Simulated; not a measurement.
**Counterpoise correction, worked out**

The pair of C2H3O2⁻ (SMILES CC(=O)[O-], atoms 1–7) and C3H3N (SMILES C=CC#N, atoms 8–14), both closed shells, in one local arrangement (a lower one may exist), relaxed at PBE0-D4/def2-TZVPD:

| atom | x (Å) | y (Å) | z (Å) |
| --- | --- | --- | --- |
| C1 | 0.0418 | -0.5883 | -2.1227 |
| C2 | 0.3545 | 0.9102 | -1.9376 |
| O3 | -0.1565 | 1.4382 | -0.9127 |
| O4 | 1.0654 | 1.4541 | -2.7966 |
| H5 | 0.5231 | -0.9887 | -3.0166 |
| H6 | -1.0409 | -0.7300 | -2.1957 |
| H7 | 0.3788 | -1.1500 | -1.2454 |
| C8 | 0.8366 | 0.1900 | 2.1375 |
| C9 | -0.3845 | 0.0919 | 1.6157 |
| C10 | -1.4382 | -0.5555 | 2.3172 |
| N11 | -2.3093 | -1.0754 | 2.8690 |
| H12 | 1.0917 | -0.2135 | 3.1122 |
| H13 | 1.6085 | 0.6934 | 1.5666 |
| H14 | -0.5709 | 0.5238 | 0.6091 |

Program: an electronic-structure code. Basis: def2-TZVPPD. Cores are frozen in the correlated methods.

CCSD(T) total energies in eV:

| system | geometry | basis functions | energy |
| --- | --- | --- | --- |
| pair | pair | all | -10850.85767 |
| C2H3O2⁻ | as in the pair | all (partner as ghosts) | -6209.59352 |
| C3H3N | as in the pair | all (partner as ghosts) | -4640.60101 |
| C2H3O2⁻ | as in the pair | its own | -6209.56307 |
| C3H3N | as in the pair | its own | -4640.58608 |
| C2H3O2⁻ | free (PBE0-D4 minimum) | its own | -6209.57118 |
| C3H3N | free (PBE0-D4 minimum) | its own | -4640.60966 |

Question: Work out the interaction energy with and without the counterpoise correction, the superposition error, and the binding energy from the relaxed fragments.

Answer: Without correction: -10850.85767 − (-6209.56307) − (-4640.58608) = -0.70852 eV.
With correction (each fragment in the whole basis): -10850.85767 − (-6209.59352) − (-4640.60101) = -0.66314 eV = -15.29 kcal/mol.
The superposition error is the difference, 0.04538 eV, 6 % of the uncorrected value: each fragment borrows its partner's functions.
Deformation from the free shapes: 0.00811 eV for C2H3O2⁻ and 0.02358 eV for C3H3N.
Binding energy from relaxed fragments: -0.66314 + 0.00811 + 0.02358 = -0.63145 eV = -14.56 kcal/mol (electronic, without zero-point energy; negative means bound). For comparison, the corrected interaction energy by CCSD(T) at an estimated basis limit (MP2 extrapolated from triple and quadruple zeta, plus CCSD(T) − MP2 in triple zeta) is -0.694 eV; triple zeta with the correction binds less.

T1 diagnostic: at most 0.018. The restricted Hartree–Fock reference is unstable towards an unrestricted one at one or more of these structures.

For scale, one of the runs: CCSD(T)/def2-TZVPPD, 404 basis functions, launched by `dft run in.yaml --threads 2 --pin off --events-out ev --progress --plain --max-ram 22528MiB --backend cuda --devices 0, --max-vram 18GiB`. The run took 29 s on 2 CPU threads of an AMD EPYC 7R13 and a share of one NVIDIA H100 (shared host), with 1.9 GiB of host memory at its peak.
